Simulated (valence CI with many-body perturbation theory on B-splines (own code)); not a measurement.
**Hs75+: one-electron terms**

Level of theory: valence CI with perturbative core correlation (CI+MBPT): five valence electrons over a frozen Dirac-Fock core [Ar] 3d10, a basis of 11 s, 11 p, 10 d, 8 f, 5 g, 2 h functions for each j, with the one-electron correlation potential Σ1 (screened to all orders), the two-electron term Σ2, the three-electron term Σ3, Breit, model QED; selected single and double excitations, second order for the rest, scaled by the run's own slope (own B-spline code, finite nucleus).

No measured spectrum was set against this ion. As an estimate, large intervals hold to a few tenths of a per cent, small ones and those within an open d or f shell to about a per cent. Among the levels kept, up to 2200 cm⁻¹ of a level comes from second order outside the variational space, and about a tenth of that is noise between levels of different J, which matters for small intervals.

These are the spectroscopic orbitals of the CI (the correlating ones are not listed), shaped by the core and the other valence electrons. h is the expectation value of the core's Dirac-Fock operator, without the valence repulsion; Σ1 is computed up to l = 3 at one energy for each symmetry, that of its lowest orbital but kept below the first core excitation, so for empty shells it is not the orbital's own correlation shift; Breit and QED include the response of the core, and the two lowest orbitals of each symmetry also the frequency dependence of Breit exchange, which makes a step in that column.

```csv
Orbital,h (hartree),Σ1 (cm⁻¹),Breit (cm⁻¹),QED (cm⁻¹),⟨r⟩ (bohr)
4s1/2,-270.45,-19139,77042,56008,0.2245
5s1/2,-162.41,-6915,34225,25920,0.3762
6s1/2,-108.23,-3361,17778,13899,0.5684
7s1/2,-77.244,-1918,10559,8330,0.7995
8s1/2,-57.876,-1205,6786,5382,1.070
9s1/2,-44.971,-809,4619,3676,1.380
4p1/2,-263.22,-21451,120015,12362,0.2188
5p1/2,-158.86,-7805,54057,5734,0.3733
6p1/2,-106.26,-3840,27987,3108,0.5675
7p1/2,-76.036,-2205,16739,1873,0.8009
8p1/2,-57.086,-1391,10806,1215,1.074
9p1/2,-44.427,-936,7381,832,1.386
4p3/2,-233.87,-14840,52160,12624,0.2487
5p3/2,-144.85,-6086,24550,6080,0.4114
6p3/2,-98.497,-3155,15849,3381,0.6138
7p3/2,-71.297,-1865,9668,2073,0.8555
8p3/2,-53.983,-1199,6331,1362,1.137
9p3/2,-42.285,-818,4371,942,1.457
4d3/2,-223.8,-18579,48679,-1106,0.2349
5d3/2,-139.95,-7325,23172,-408,0.4017
6d3/2,-95.754,-3762,12856,-194,0.6077
7d3/2,-69.611,-2215,7874,-107,0.8530
8d3/2,-52.872,-1422,5171,-65.9,1.138
4d5/2,-218.31,-16287,31591,1193,0.2423
5d5/2,-137.23,-6396,14428,689,0.4108
6d5/2,-94.213,-3286,8102,418,0.6185
7d5/2,-68.653,-1938,4914,269,0.8656
8d5/2,-52.237,-1245,3209,182,1.152
4f5/2,-208.14,-17286,23745,-1704,0.2142
5f5/2,-132.62,-5680,10004,-803,0.3875
6f5/2,-91.692,-2856,5215,-447,0.5989
7f5/2,-67.116,-1686,3111,-275,0.8496
4f7/2,-206.35,-15537,11863,-495,0.2175
5f7/2,-131.65,-5154,5093,-198,0.3913
6f7/2,-91.12,-2618,2758,-102,0.6034
7f7/2,-66.754,-1556,1669,-59.6,0.8548
5g7/2,-129.07,,1438,-243,0.3507
6g7/2,-89.683,,1136,-161,0.5648
7g7/2,-65.87,,776,-108,0.8183
5g9/2,-128.62,,334,42.1,0.3528
6g9/2,-89.419,,266,6.5,0.5671
7g9/2,-65.703,,174,-1.5,0.8209
6h9/2,-89.09,,,,0.5077
6h11/2,-88.922,,,,0.5093
```

Among the shells of the start configuration 4s2 4p3, Σ1 is largest in size for 4p1/2, where it is 0.037 % of h.

Lowest root of each symmetry, sizes in configuration state functions:

```tsv
J	Parity	Roots	Reference	Variational	Second order	Change by selected CI (cm⁻¹)	Change by second order (cm⁻¹)
1/2	even	17	62	31999	1403424	-19824	-556
3/2	even	26	102	31992	2574101	-22688	-813
5/2	even	27	113	31978	2872584	-24146	-1081
7/2	even	21	93	31992	3024531	-19220	-1766
9/2	even	15	64	31998	2771945	-19201	-1510
11/2	even	6	30	31994	2318892	-29341	-863
13/2	even	2	10	31997	1764408	-37680	-333
1/2	odd	15	86	31999	1092738	-16256	-468
3/2	odd	25	145	31999	1926302	-16845	-616
5/2	odd	24	163	31980	2279053	-29101	-1144
7/2	odd	19	152	31994	2369138	-30628	-1030
9/2	odd	11	116	31999	2347996	-22720	-1186
11/2	odd	3	74	31981	1949043	-25415	-531
```

The run behind this took 9.1 min (wall time) on one thread of Arm Neoverse N1. The host was shared with other jobs.
